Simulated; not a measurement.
Isomers of C$_{2}$H$_{6}$ClFSi, relaxed with PBE0-D4/def2-TZVP; electronic energies, one conformer each and not always the lowest. Functionals use def2-TZVPP; CBS adds triple-zeta CCSD(T) − MP2 to the MP2 limit of def2-TZVPP and def2-QZVPP.

(1) Order them by energy at frozen-core CCSD(T)/CBS, lowest first. (Estimate.)
A. `C[SiH](F)CCl`
B. `C[SiH](Cl)CF`
C. `C[SiH2]C(F)Cl`
D. `FC(Cl)C[SiH3]`
E. `FC([SiH3])CCl`
F. `FCC([SiH3])Cl`

(2) How do MP2/CBS(def2), PBE-D4, B2PLYP, B3LYP place them (kcal/mol, against `C[SiH](F)CCl`)? (Estimate.)

## Answers

(1) A (0.0 kcal/mol), B (19.3 kcal/mol), C (57.1 kcal/mol), D (60.3 kcal/mol), F (65.1 kcal/mol), E (68.1 kcal/mol).

(2) Computed: 
```
         isomer  MP2/CBS(def2)  PBE-D4  B2PLYP  B3LYP
`FC([SiH3])CCl`           71.3    63.2    67.2   65.5
`FC(Cl)C[SiH3]`           62.8    55.3    59.4   58.2
 `C[SiH](Cl)CF`           20.4    16.1    18.4   17.3
`FCC([SiH3])Cl`           67.7    61.0    64.6   63.6
`C[SiH2]C(F)Cl`           59.6    51.2    56.1   54.5
```

B3LYP here is the variant with VWN-RPA as its local correlation; programs differ in this.

Wall times of runs on species here (11 atoms): PBE-D4/def2-TZVPP single point (6 runs), 2.1 to 2.8 s each; CCSD(T)/def2-TZVPP single point (6 runs), 62 s to 3.2 min each. They ran on 4 threads of various Arm Neoverse and Intel Xeon processors. The hosts were shared, and the program was a development build.
